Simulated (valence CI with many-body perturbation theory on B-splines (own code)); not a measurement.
Which ion has this spectrum?

A relativistic CI+MBPT calculation for an atom or ion with 42 electrons gives these levels (cm⁻¹):

```
J  Parity        E     g
4    even        0  1.20
2    even    47093  1.21
0    even   167616      
3    even  1388224  1.29
4    even  1389047  1.18
1    even  1417622  1.18
5    even  1437157  1.13
6    even  1439812  1.09
2    even  1478785  1.01
3    even  1489168  1.07
0    even  1531839      
1    even  1571680  1.30
4    even  1573889  1.05
3    even  1578446  1.05
```

The energies are calculated, and their last digits are not significant.

Task: Which is it?
A. Mc73+
B. Fl72+
C. Ts75+
D. Og76+

Result: A. Mc73+, ground level (4d3/2^4 4d5/2^2) J=4.

Run time: the run behind this took 10 min of wall time on one thread of Intel Xeon at 2.3 GHz. The host was shared with other jobs, which can slow a run.
